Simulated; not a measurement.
`BN([SiH3])CC=C` + H₂ → `BN(C)[SiH3]` + ethylene at 298.15 K and 1 bar (hydrogenolysis of a C–C bond).

Computed with an electronic-structure code on PBE0-D4/def2-TZVP structures; ΔE is electronic, products minus reactants. CCSD(T)/CBS adds triple-zeta CCSD(T) − MP2 to the extrapolated MP2 energy (def2 sets, frozen cores). This one scheme is used for every species. Each species was taken in one conformer, which may not be the lowest.

| species | CCSD(T)/CBS energy (Eh) | H − E (kJ/mol) | S (J/(mol·K)) |
| --- | --- | --- | --- |
| `BN([SiH3])CC=C` | -488.76701 | 353.1 | 370.4 |
| H₂ | -1.17544 | 35.1 | 130.4 |
| `BN(C)[SiH3]` | -411.47782 | 259.5 | 321.7 |
| `C=C` | -78.48111 | 144.6 | 218.9 |

H − E and S are ideal-gas, rigid-rotor, harmonic terms from PBE0-D4/def2-TZVP, for one conformer and one mirror image of each species. For small species the MP2-based limit differs from directly extrapolated CCSD(T) by up to some mEh (0.8 for H₂); such offsets cancel only in part. 1 Eh = 2625.50 kJ/mol, R = 8.31446 J/(mol·K).

By hand: ΔE, ΔH, ΔS and ΔG.

ΔE = (-411.47782) + (-78.48111) − (-488.76701) − (-1.17544) = -0.01648 Eh = -43.3 kJ/mol. Δ(H − E) = 259.5 + 144.6 − 353.1 − 35.1 = 15.9, so ΔH = -27.4 kJ/mol. ΔS = 321.7 + 218.9 − 370.4 − 130.4 = 39.8 J/(mol·K). ΔG = -27.4 − 298.15 × (39.8)/1000 = -39.3 kJ/mol.

By hand: the equilibrium constant, and the temperature at which ΔG would vanish if ΔH and ΔS stayed fixed.

log₁₀ K = −ΔG/(RT ln 10) = 6.9. ΔH and −TΔS have one sign here, so there is no such temperature.

TΔS isn't small against ΔH here. A doubt of 5 kJ/mol in ΔE shifts log₁₀ K by 0.9 here. Other conformers and mirror images would add mixing entropy, several J/(mol·K) or more a flexible species. These are equilibria of isolated gas molecules and say nothing of rates. Largest T1 diagnostic: 0.012 (customary marks: 0.02 for closed shells, 0.045 for open ones).

Wall times of runs on species here (2 to 16 atoms): PBE0-D4/def2-TZVP relaxation (4 runs), 0.15 to 52 s each; PBE0-D4/def2-TZVP vibrational analysis (4 runs), 0.15 s to 3.8 min each. They ran on 2 to 4 threads of AMD EPYC 7R13 or AMD EPYC 9R45 (where recorded). Some hosts were shared, and the program was a development build.
